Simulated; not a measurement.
Problem. Charge is removed step by step from the 3d5/2 level of Bi3+, starting from [Ar] 3d(3/2: 4, 5/2: 6) 4s2 4p6 4d10 4f14 5s2 5p6 5d10 6s2. Code: a radial shooting solver on a logarithmic mesh with Libxc functionals. Model: Dirac Kohn-Sham, PBEsol, spin-unpolarised, spherical densities, point nucleus. At the starting occupation the eigenvalue is -2560.1 eV. Estimate the energy to remove one whole electron from this level, the eigenvalue at the end, and how far E(n) bends from a straight line.

Solution. Delta-SCF 2601.9 eV; final eigenvalue -2644.1 eV; the deviation from the straight line is -10.499 eV at 0.5 electron removed, the largest on the grid computed. Slater's transition state (half an electron removed) gives 2601.8 eV. Integrating minus the eigenvalue over the occupation (Janak's theorem) gives 2601.9 eV. The mean slope of the eigenvalue, de/dn, is 84.0 eV per electron.

Timing: 5 timed runs behind this took 0.22 to 0.23 s of wall time each (median 0.22 s), on one thread (processor not recorded).
